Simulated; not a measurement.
Reactions of H$_{8}$O$_{2}$Si$_{3}$ (`O[SiH2][SiH](O)[SiH3]`).

Calculated with an electronic-structure code (gas phase, PBE0-D4/def2-TZVP geometries, no zero-point term in ΔE). CBS: MP2 limit from def2 TZ/QZ plus the TZ coupled-cluster correction, frozen cores. This one scheme is used for every species. Double bonds are as drawn, so ΔE can hold a change between cis and trans. Functionals use def2-TZVPP. For Ge outer-core shells are correlated without core-valence functions, which leaves a few kJ/mol of doubt a bond. Scalar relativity is left out up to krypton. Each species was taken in one conformer, which may not be the lowest.

| reaction | CCSD(T)/CBS(def2) (kJ/mol) |
| --- | --- |
| `O[SiH2][SiH](O)[SiH3]` + `C[O][Al]([NH2])[SiH3]` → `[NH2][Al]([SiH3])[SiH2]O` + `CO[SiH](O)[SiH3]` | ? |
| `O[SiH2][SiH](O)[SiH3]` + `[CH3][AlH][OH]` → `[CH3][AlH][O][SiH2]O` + `O[SiH2][SiH3]` | ? |
| `O[SiH2][SiH](O)[SiH3]` + H₂ → `O[SiH2][SiH2]O` + SiH₄ | -19 |
| `O[SiH2][SiH](O)[SiH3]` + `CB[SiH](C)F` → `CB[SiH](O)[SiH3]` + `C[SiH](F)[SiH2]O` | ? |
| `O[SiH2][SiH](O)[SiH3]` + `O=C1CO1` → `O=C1OC1[SiH3]` + `O[SiH2][SiH2]O` | 6 |
| `O[SiH2][SiH](O)[SiH3]` + `CCOC(O)F` → `O[SiH2]OC(O)F` + `CC[SiH](O)[SiH3]` | -195 |
| `O[SiH2][SiH](O)[SiH3]` + `C/C=C(/C)F` → `C/C=C(\F)[SiH3]` + `C[SiH](O)[SiH2]O` | -22 |
| `O[SiH2][SiH](O)[SiH3]` + `CN(C)[SiH2]O` → `CN([SiH2]O)[SiH2]O` + `C[SiH](O)[SiH3]` | -153 |
| `O[SiH2][SiH](O)[SiH3]` + `BO[SiH](C)F` → `BO[SiH](O)[SiH3]` + `C[SiH](F)[SiH2]O` | 16 |
| `O[SiH2][SiH](O)[SiH3]` + `[Cl][GeH]1[CH2][O]1` → `[SiH3][GeH]1[CH2][O]1` + `O[SiH2][SiH](O)Cl` | -70 |

(1) Fill in the missing values. (An estimate is asked.)

Largest T1 diagnostic: 0.017, for `O=C1CO1`.

## Answers

(1) The calculation gave: `O[SiH2][SiH](O)[SiH3]` + `C[O][Al]([NH2])[SiH3]` → `[NH2][Al]([SiH3])[SiH2]O` + `CO[SiH](O)[SiH3]`: +23.1 kJ/mol; `O[SiH2][SiH](O)[SiH3]` + `[CH3][AlH][OH]` → `[CH3][AlH][O][SiH2]O` + `O[SiH2][SiH3]`: -141.3 kJ/mol; `O[SiH2][SiH](O)[SiH3]` + `CB[SiH](C)F` → `CB[SiH](O)[SiH3]` + `C[SiH](F)[SiH2]O`: +2.2 kJ/mol.

Wall-clock times of runs on species here (2 to 15 atoms): PBE0-D4/def2-TZVPP single point (29 runs), 0.05 to 9.1 s each on 2 to 4 threads, plus one NVIDIA H100 GPU for 3 of the runs; CCSD(T)/def2-TZVPP single point (29 runs), 0.1 s to 13 min each on 2 to 4 threads, plus one NVIDIA H100 GPU for 4 of the runs. They ran on various AMD EPYC, Arm Neoverse and Intel Xeon processors (where recorded). Some hosts and some GPUs were shared with other jobs. The program was a development build.
